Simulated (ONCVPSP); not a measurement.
# Building the ONCV potential for uranium (U) (PBEsol, scalar-relativistic).

The input file (ONCVPSP 4.0.1):

```
# ATOM AND REFERENCE CONFIGURATION
# atsym  z   nc   nv     iexc    psfile
  U 92.00   13    6  -116133      upf
#
#   n    l    f
    1    0    2.00
    2    0    2.00
    2    1    6.00
    3    0    2.00
    3    1    6.00
    3    2   10.00
    4    0    2.00
    4    1    6.00
    4    2   10.00
    4    3   14.00
    5    0    2.00
    5    1    6.00
    5    2   10.00
    5    3    3.00
    6    0    2.00
    6    1    6.00
    6    2    1.00
    7    0    1.75
    7    1    0.25
#
# PSEUDOPOTENTIAL AND OPTIMIZATION
# lmax
    3
#
#   l,   rc,      ep,       ncon, nbas, qcut
    0    2.25    0.00    4    8    6.40
    1    2.60    0.00    4    8    4.10
    2    4.00    0.00    4    9    4.40
    3    1.70    0.00    4    9   11.50
#
# LOCAL POTENTIAL
# lloc, lpopt,  rc(5),   dvloc0
    4    2    1.50    0.00
#
# VANDERBILT-KLEINMAN-BYLANDER PROJECTORs
# l, nproj, debl
    0    2    4.00
    1    2    3.10
    2    2    3.90
    3    2    3.80
#
# MODEL CORE CHARGE
# icmod, fcfact, rcfact
    3    4.75    1.70
#
# LOG DERIVATIVE ANALYSIS
# epsh1, epsh2, depsh
   -3.00    5.00    0.02
#
# OUTPUT GRID
# rlmax, drl
    6.00    0.01
#
# TEST CONFIGURATIONS
# ncnf
    4
# nvcnf
#   n    l    f
    6
    5    3    3.00
    6    0    2.00
    6    1    6.00
    6    2    1.00
    7    0    2.00
    7    1    0.00
#
    6
    5    3    3.00
    6    0    2.00
    6    1    6.00
    6    2    1.00
    7    0    1.00
    7    1    0.00
#
    6
    5    3    3.00
    6    0    2.00
    6    1    6.00
    6    2    1.00
    7    0    0.00
    7    1    0.00
#
    6
    5    3    4.00
    6    0    2.00
    6    1    6.00
    6    2    1.00
    7    0    0.00
    7    1    0.00
#
```

Command:

```bash
oncvpsp.x < U.dat > U.out
```

The program printed (shortened: citation, most of the input echo, consistency checks and plot data are left out):

```
ONCVPSP  (Optimized Norm-Conservinng Vanderbilt PSeudopotential)
scalar-relativistic version 4.0.1

#   n    l    f        energy (Ha)
    1    0    2.00    -4.2656340E+03
    2    0    2.00    -7.9758370E+02
    2    1    6.00    -6.6223275E+02
    3    0    2.00    -2.0137837E+02
    3    1    6.00    -1.6382886E+02
    3    2   10.00    -1.3135957E+02
    4    0    2.00    -5.1313939E+01
    4    1    6.00    -3.9054794E+01
    4    2   10.00    -2.6754666E+01
    4    3   14.00    -1.3713545E+01
    5    0    2.00    -1.1415060E+01
    5    1    6.00    -7.6251869E+00
    5    2   10.00    -3.6490697E+00
    5    3    3.00    -1.3677831E-01
    6    0    2.00    -1.7743976E+00
    6    1    6.00    -8.6810055E-01
    6    2    1.00    -9.6697592E-02
    7    0    1.75    -1.6525804E-01
    7    1    0.25    -4.8174618E-02

Reference configufation results
  iterations    28
  all-electron total energy (Ha)   -2.79721985D+04

Begin loop to  construct optimized pseudo wave functions
and semi-local pseudopoentials for all angular momenta

Calculating optimized projector #   1

 for l=   0

    Fraction of norm inside rc  0.940665
    Optimizing pswf for qcut=   6.41 a_B^-1,  ecut=  20.51 Ha
    Residual kinetic energy error=  6.82D-08 Ha

    Energy error per electron        Cutoff
         Ha          eV             Ha
         0.01000     0.27211        9.90
         0.00100     0.02721       12.80
         0.00010     0.00272       15.20
         0.00001     0.00027       17.00

Calculating optimized projector #   2

 for l=   0

    Fraction of norm inside rc  0.066021
    Optimizing pswf for qcut=   6.41 a_B^-1,  ecut=  20.51 Ha
    Residual kinetic energy error=  7.55D-08 Ha

    Energy error per electron        Cutoff
         Ha          eV             Ha
         0.01000     0.27211        8.13
         0.00100     0.02721       11.70
         0.00010     0.00272       14.57
         0.00001     0.00027       16.78

Calculating optimized projector #   1

 for l=   1

    Fraction of norm inside rc  0.896705
    Optimizing pswf for qcut=   4.11 a_B^-1,  ecut=   8.43 Ha
    Residual kinetic energy error=  3.93D-05 Ha

    Energy error per electron        Cutoff
         Ha          eV             Ha
         0.01000     0.27211        3.48
         0.00100     0.02721        4.59
         0.00010     0.00272        6.20
         0.00001     0.00027       25.23

Calculating optimized projector #   2

 for l=   1

    Fraction of norm inside rc  0.032770
    Optimizing pswf for qcut=   4.11 a_B^-1,  ecut=   8.43 Ha
    Residual kinetic energy error=  1.91D-05 Ha

    Energy error per electron        Cutoff
         Ha          eV             Ha
         0.01000     0.27211        2.39
         0.00100     0.02721        3.64
         0.00010     0.00272        5.39
         0.00001     0.00027        9.92

   Wellstate for l =  2  n = 11
     eigenvalue =   3.8033
     asymptotic potential =   4.3033
     half-point radius =  6.4213

Calculating optimized projector #   1

 for l=   2

    Fraction of norm inside rc  0.760346
    Optimizing pswf for qcut=   4.40 a_B^-1,  ecut=   9.68 Ha
    Residual kinetic energy error=  1.23D-09 Ha

    Energy error per electron        Cutoff
         Ha          eV             Ha
         0.01000     0.27211        3.38
         0.00100     0.02721        4.77
         0.00010     0.00272        6.00
         0.00001     0.00027        6.92

Calculating optimized projector #   2

 for l=   2

    Fraction of norm inside rc  0.203123
    Optimizing pswf for qcut=   4.40 a_B^-1,  ecut=   9.68 Ha
    Residual kinetic energy error=  8.00D-06 Ha

    Energy error per electron        Cutoff
         Ha          eV             Ha
         0.01000     0.27211        7.70
         0.00100     0.02721        8.55
         0.00010     0.00272        9.25
         0.00001     0.00027        9.98

   Wellstate for l =  3  n =  7
     eigenvalue =   3.6632
     asymptotic potential =   4.1632
     half-point radius =  2.9441

Calculating optimized projector #   1

 for l=   3

    Fraction of norm inside rc  0.704367
    Optimizing pswf for qcut=  11.50 a_B^-1,  ecut=  66.14 Ha
    Residual kinetic energy error=  5.21D-08 Ha

    Energy error per electron        Cutoff
         Ha          eV             Ha
         0.01000     0.27211       36.27
         0.00100     0.02721       44.12
         0.00010     0.00272       50.49
         0.00001     0.00027       55.90

Calculating optimized projector #   2

 for l=   3

    Fraction of norm inside rc  0.165780
    Optimizing pswf for qcut=  11.50 a_B^-1,  ecut=  66.14 Ha
    Residual kinetic energy error=  2.83D-07 Ha

    Energy error per electron        Cutoff
         Ha          eV             Ha
         0.01000     0.27211       39.52
         0.00100     0.02721       47.98
         0.00010     0.00272       54.61
         0.00001     0.00027       59.66

Construct Vanderbilt / Kleinmman-Bylander projectors

B matrix Hermiticity error, ll=   0
   1   2    1.5844E-04

  Orthonormal projector coefficients  6.9826E+00  8.6584E-01

B matrix Hermiticity error, ll=   1
   1   2    4.1616E-05

  Orthonormal projector coefficients  3.6737E+00  7.1427E-01

B matrix Hermiticity error, ll=   2
   1   2    1.8611E-04

  Orthonormal projector coefficients  3.8654E+00  6.6121E-01

B matrix Hermiticity error, ll=   3
   1   2   -6.0521E-04

  Orthonormal projector coefficients -9.5787E+00 -2.4526E+00

Model core correction analysis
  based on d2Exc/dn_idn_j

d2excae - all-electron derivatives

   -1.463217D-02   -1.578194D-02   -1.282838D-02   -5.647278D-03
   -3.041800D-03   -1.069922D-03
   -1.578167D-02   -2.226757D-02   -1.789446D-02   -4.987847D-03
   -1.530213D-03   -7.534263D-04
   -1.282809D-02   -1.789444D-02   -1.957124D-02   -9.650775D-03
   -3.361130D-03   -8.736224D-04
   -5.646912D-03   -4.987798D-03   -9.650592D-03   -1.652454D-02
   -1.631861D-02   -9.419852D-03
   -3.041161D-03   -1.530128D-03   -3.360638D-03   -1.631429D-02
   -2.277129D-02   -1.682766D-02
   -1.069263D-03   -7.534425D-04   -8.734091D-04   -9.409003D-03
   -1.681793D-02   -2.778710D-02

d2excps - pseudofunction derivatives with no core correction

   -3.005352D-02   -2.741022D-02   -2.010670D-02   -6.713125D-03
   -4.135084D-03   -1.537011D-03
   -2.741047D-02   -2.948294D-02   -2.220760D-02   -6.208314D-03
   -2.189286D-03   -1.004034D-03
   -2.010715D-02   -2.220799D-02   -2.084544D-02   -9.979983D-03
   -3.845005D-03   -9.866561D-04
   -6.712856D-03   -6.208385D-03   -9.979777D-03   -1.654590D-02
   -1.639548D-02   -9.451833D-03
   -4.134570D-03   -2.189263D-03   -3.844516D-03   -1.639117D-02
   -2.282908D-02   -1.685702D-02
   -1.536407D-03   -1.004076D-03   -9.864426D-04   -9.440984D-03
   -1.684729D-02   -2.779417D-02

rms 2nd derivative error    4.456333E-03

rmatch, rhocmatch    1.2219    4.9127

Teter function model core charge with specified parameters

d2excps - pseudofunction derivatives with core correction

   -1.511617D-02   -1.446522D-02   -1.158018D-02   -5.172112D-03
   -3.141496D-03   -1.072260D-03
   -1.446520D-02   -1.624480D-02   -1.303838D-02   -4.317599D-03
   -1.403612D-03   -5.471350D-04
   -1.158013D-02   -1.303837D-02   -1.359010D-02   -8.003737D-03
   -3.385177D-03   -7.058980D-04
   -5.171851D-03   -4.317512D-03   -8.003518D-03   -1.567724D-02
   -1.626360D-02   -9.415893D-03
   -3.140948D-03   -1.403531D-03   -3.384818D-03   -1.625930D-02
   -2.268420D-02   -1.682424D-02
   -1.071600D-03   -5.471282D-04   -7.056752D-04   -9.404979D-03
   -1.681443D-02   -2.777462D-02

rms 2nd derivative error    1.927355E-03

Pseudoatom total energy  -52.402690

Diagnostic tests using Vanderbilt-Kleinman-Bylander pseudopotentials
  1 or more projectors used as specified by nproj input data

   l    rcore       rmatch      e in        delta e   norm test  slope test

   0   2.2626349   2.3313334  -1.7743976   0.0000009   1.0001479   1.0001435
   0   2.2626349   2.3313334  -0.1652580   0.0000019   1.0000313   1.0000258

   1   2.6119569   2.6912616  -0.8681005  -0.0000003   1.0000932   1.0000958
   1   2.6119569   2.6912616  -0.0481746   0.0000008   1.0000247   1.0000219

   2   4.0180989   4.1400971  -0.0966976  -0.0000001   0.9999356   0.9999378
run_diag: lschvkbbe ERROR   2   6   2  60  3.80330241E+00  4.10884376E+00
   2   4.0180989   4.1400971   3.8033024   0.3055414   0.4989093   1.3158787

   3   1.7080846   1.7599458  -0.1367783   0.0000036   1.0001341   1.0001222
   3   1.7080846   1.7599458   3.6632217   0.0001368   1.0002769   1.0002769

 Testing for bound ghosts
   n   l    E NL Schr. Eq   E Basis Diag.   E Cutoff

   1   0       -1.774397       -1.774396     51.68
   2   0       -0.165256       -0.142433     51.68

   2   1       -0.868101       -0.868098     44.58
   3   1       -0.048174       -0.006475     44.58

   3   2       -0.096698       -0.096597     27.47

   4   3       -0.136775       -0.134160    169.17

 Testing for highly-localized positive-energy ghosts
       l    <radius>/rc     E Basis Diag.   E Cutoff

       0        0.395617        4.759736     51.68  WARNING - GHOST(+)

Test configuration 0

   n   l     f        eae           eps        diff
   1   0  2.0000-4265.63397836
   2   0  2.0000 -797.58370088
   2   1  6.0000 -662.23274778
   3   0  2.0000 -201.37837104
   3   1  6.0000 -163.82886113
   3   2 10.0000 -131.35957426
   4   0  2.0000  -51.31393852
   4   1  6.0000  -39.05479395
   4   2 10.0000  -26.75466552
   4   3 14.0000  -13.71354541
   5   0  2.0000  -11.41505981
   5   1  6.0000   -7.62518691
   5   2 10.0000   -3.64906975
   5   3  3.0000   -0.13677831   -0.13677474    3.56D-06
   6   0  2.0000   -1.77439764   -1.77439674    9.08D-07
   6   1  6.0000   -0.86810055   -0.86810085   -3.03D-07
   6   2  1.0000   -0.09669759   -0.09669767   -8.26D-08
   7   0  1.7500   -0.16525804   -0.16525609    1.95D-06
   7   1  0.2500   -0.04817462   -0.04817386    7.57D-07

    Total energies and differences
      AE_ref= -2.79721985D+04  AE_tst= -2.79721985D+04  dif=  0.00D+00
      PS_ref= -5.24026901D+01  PS_tst= -5.24026901D+01  dif=  1.28D-13
      PSP excitation error= -1.28D-13

Test configuration 1

   n   l     f        eae           eps        diff
   1   0  2.0000-4265.62058455
   2   0  2.0000 -797.57042949
   2   1  6.0000 -662.21947878
   3   0  2.0000 -201.36514477
   3   1  6.0000 -163.81563523
   3   2 10.0000 -131.34634962
   4   0  2.0000  -51.30068439
   4   1  6.0000  -39.04153869
   4   2 10.0000  -26.74141225
   4   3 14.0000  -13.70029885
   5   0  2.0000  -11.40180278
   5   1  6.0000   -7.61192211
   5   2 10.0000   -3.63578597
   5   3  3.0000   -0.12358860   -0.12334553    2.43D-04
   6   0  2.0000   -1.76086273   -1.76064373    2.19D-04
   6   1  6.0000   -0.85468467   -0.85453005    1.55D-04
   6   2  1.0000   -0.08628053   -0.08615789    1.23D-04
   7   0  2.0000   -0.15679805   -0.15671114    8.69D-05

    Total energies and differences
      AE_ref= -2.79721985D+04  AE_tst= -2.79722276D+04  dif= -2.90D-02
      PS_ref= -5.24026901D+01  PS_tst= -5.24317373D+01  dif= -2.90D-02
      PSP excitation error=  5.34D-06

Test configuration 2

   n   l     f        eae           eps        diff
   1   0  2.0000-4265.84484760
   2   0  2.0000 -797.79372118
   2   1  6.0000 -662.44279156
   3   0  2.0000 -201.58805245
   3   1  6.0000 -164.03854438
   3   2 10.0000 -131.56924097
   4   0  2.0000  -51.52368708
   4   1  6.0000  -39.26454471
   4   2 10.0000  -26.96440033
   4   3 14.0000  -13.92324456
   5   0  2.0000  -11.62472099
   5   1  6.0000   -7.83488017
   5   2 10.0000   -3.85881061
   5   3  3.0000   -0.34602855   -0.34812955   -2.10D-03
   6   0  2.0000   -1.98484452   -1.98686814   -2.02D-03
   6   1  6.0000   -1.07845696   -1.08000569   -1.55D-03
   6   2  1.0000   -0.29054980   -0.29127167   -7.22D-04
   7   0  1.0000   -0.34268850   -0.34352019   -8.32D-04

    Total energies and differences
      AE_ref= -2.79721985D+04  AE_tst= -2.79719797D+04  dif=  2.19D-01
      PS_ref= -5.24026901D+01  PS_tst= -5.21834205D+01  dif=  2.19D-01
      PSP excitation error= -4.08D-04

Test configuration 3

   n   l     f        eae           eps        diff
   1   0  2.0000-4266.10411600
   2   0  2.0000 -798.05164895
   2   1  6.0000 -662.70074455
   3   0  2.0000 -201.84534402
   3   1  6.0000 -164.29583469
   3   2 10.0000 -131.82652323
   4   0  2.0000  -51.78105241
   4   1  6.0000  -39.52190531
   4   2 10.0000  -27.22173119
   4   3 14.0000  -14.18050880
   5   0  2.0000  -11.88179683
   5   1  6.0000   -8.09196070
   5   2 10.0000   -4.11590916
   5   3  3.0000   -0.60116752   -0.60766209   -6.49D-03
   6   0  2.0000   -2.24256016   -2.24875632   -6.20D-03
   6   1  6.0000   -1.33422409   -1.33923018   -5.01D-03
   6   2  1.0000   -0.52032142   -0.52228736   -1.97D-03

    Total energies and differences
      AE_ref= -2.79721985D+04  AE_tst= -2.79715374D+04  dif=  6.61D-01
      PS_ref= -5.24026901D+01  PS_tst= -5.17390067D+01  dif=  6.64D-01
      PSP excitation error= -2.61D-03

Test configuration 4

   n   l     f        eae           eps        diff
   1   0  2.0000-4265.66888578
   2   0  2.0000 -797.60927550
   2   1  6.0000 -662.25891576
   3   0  2.0000 -201.39452573
   3   1  6.0000 -163.84504883
   3   2 10.0000 -131.37615458
   4   0  2.0000  -51.33149100
   4   1  6.0000  -39.07261963
   4   2 10.0000  -26.77244863
   4   3 14.0000  -13.73034490
   5   0  2.0000  -11.43390795
   5   1  6.0000   -7.64667609
   5   2 10.0000   -3.67703814
   5   3  4.0000   -0.20651873   -0.20489788    1.62D-03
   6   0  2.0000   -1.84477848   -1.84151214    3.27D-03
   6   1  6.0000   -0.96420496   -0.95931465    4.89D-03
   6   2  1.0000   -0.22814250   -0.22718522    9.57D-04

    Total energies and differences
      AE_ref= -2.79721985D+04  AE_tst= -2.79719342D+04  dif=  2.64D-01
      PS_ref= -5.24026901D+01  PS_tst= -5.21362023D+01  dif=  2.66D-01
      PSP excitation error= -2.13D-03
```

The run took about 12 s on one core of a shared server CPU.
